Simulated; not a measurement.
Values are calculated unless marked as measured or tabulated.
Dispersion coefficients C6 (hartree bohr^6) between ground-configuration atoms and ions, from the Casimir-Polder integral (3/pi) of alpha_A(iw) alpha_B(iw). Level of theory: scalar-relativistic Kohn-Sham, LDA (Slater exchange, Perdew-Wang correlation), spin-polarised, spherical densities, finite nucleus; open shells are filled with parallel spins first (spin-orbit coupling, left out, can overturn this in heavy ions); Fermi nuclear charge, rms radius of each element as measured or else 0.836 A^(1/3) + 0.57 fm (a radial shooting solver on a logarithmic mesh with Libxc functionals). Response by self-consistent Sternheimer equations with the Hartree and adiabatic LDA kernel, the relativistic mass of each level held fixed and spin-orbit coupling left out. For heavy and open-shell atoms this level of theory can miss by tens of per cent.

C6       Fe    I3+     Zn     Fm    Lr+     Gd     Ru   Lr3+    Sr    Rb
Fe    488.9
I3+   140.9  55.85
Zn    352.8  107.9  257.5
Fm    853.9  240.2  611.6   1503
Lr+   469.6  150.7  345.3  812.9  466.9
Gd     1003  269.5  712.7   1775  941.4   2109
Ru    505.8  153.5  367.7  881.6  493.1   1030  527.4
Lr3+  99.34  45.53  77.93  170.3  112.5  186.2  111.5  40.83
Sr     1118  281.0  783.5   1996   1027   2393   1140  189.1  2755
Rb     1214  284.3  835.2   2212   1088   2690   1234  189.1  3174  3894

Static polarisabilities (bohr^3): Fe ([Ar] 3d6 4s2) 56.13, I3+ ([Kr] 4d10 5s2 5p2) 9.848, Zn ([Ar] 3d10 4s2) 36.16, Fm ([Rn] 5f12 7s2) 109.3, Lr+ ([Rn] 5f14 7s2) 45.87, Gd ([Xe] 4f7 5d1 6s2) 140.0, Ru ([Kr] 4d7 5s1) 56.37, Lr3+ ([Rn] 5f14) 5.957, Sr ([Kr] 5s2) 178.4, Rb ([Kr] 5s1) 280.2. The combination rule 2 Ca Cb / ((alpha_b/alpha_a) Ca + (alpha_a/alpha_b) Cb) gives 91.44 for Fe-Lr3+, against 99.34 from the integral.

Run times: 10 timed runs behind this needed 0.84 to 2.7 s of wall time each (median 1.4 s), on one thread (processor not recorded).
